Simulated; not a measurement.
Reaction (substitution at a C–S bond): `C=C[S][GeH3]` + `[OH][AlH2]` → `C=C[O][AlH2]` + `[SH][GeH3]`

Program: an electronic-structure code. Geometries: PBE0-D4/def2-TZVP. ΔE: electronic, gas phase. CBS: MP2 limit from def2 TZ/QZ plus the TZ coupled-cluster correction, frozen cores. This one scheme is used for every species. DFT in def2-TZVPP. For Ge outer-core shells are correlated without core-valence functions, which leaves a few kJ/mol of doubt a bond. Scalar relativity is left out up to krypton. One conformer a species, not always the lowest.

**Question.** Is it downhill or uphill in electronic energy at CCSD(T)/CBS, and by how much? (Estimate.)

**Answer.** Computed: Uphill: ΔE = +26.3 kJ/mol.

**Question.** What do these levels give: PBE0-D4, r2SCANh-D4, r2SCAN0-D4, CAM-B3LYP-D4, BLYP, r2SCANh, BHLYP, RPA@PBE/def2-TZVPP, MP2/def2-SVP, CCSD(T)/def2-SVP, CCSD(T)/def2-TZVPP, MP2/CBS(def2)? (Best estimate.)

**Answer.** The calculation gave: PBE0-D4 19.3, r2SCANh-D4 18.6, r2SCAN0-D4 17.9, CAM-B3LYP-D4 12.3, BLYP 13.2, r2SCANh 17.8, BHLYP 9.4, RPA@PBE/def2-TZVPP 17.8, MP2/def2-SVP 9.8, CCSD(T)/def2-SVP 2.4, CCSD(T)/def2-TZVPP 21.3, MP2/CBS(def2) 35.3 kJ/mol.

Largest T1 diagnostic among the species: 0.013.

Leaving LDA and LC-ωPBE aside and taking each functional with its dispersion term where it has one, the values, not all of them listed here, spread over 12.3 kJ/mol, from CAM-B3LYP-D4 to revPBE-D4. LDA lies −3.4 kJ/mol from PBE without D4. In def2-TZVPP, CCSD(T) changes the Hartree–Fock value by +19.1 kJ/mol (the triples alone add +3.3 kJ/mol) and MP2 changes it by +28.1 kJ/mol. From BLYP to BHLYP (50 % exact exchange), in def2-TZVPP and without D4, ΔE moves by −3.8 kJ/mol.

Wall times of runs on species here (5 to 10 atoms): revPBE-D4/def2-TZVPP single point (4 runs), 0.5 to 2.3 s each; CAM-B3LYP-D4/def2-TZVPP single point (4 runs), 1 to 3.7 s each; r2SCANh-D4/def2-TZVPP single point (4 runs), 1.3 to 6 s each; PBE0-D4/def2-TZVP vibrational analysis (4 runs), 22 s to 2.1 min each. They ran on 2 to 4 threads of Arm Neoverse V1 or Intel Xeon 6975P-C (where recorded). Some hosts were shared with other jobs. The program was a development build.
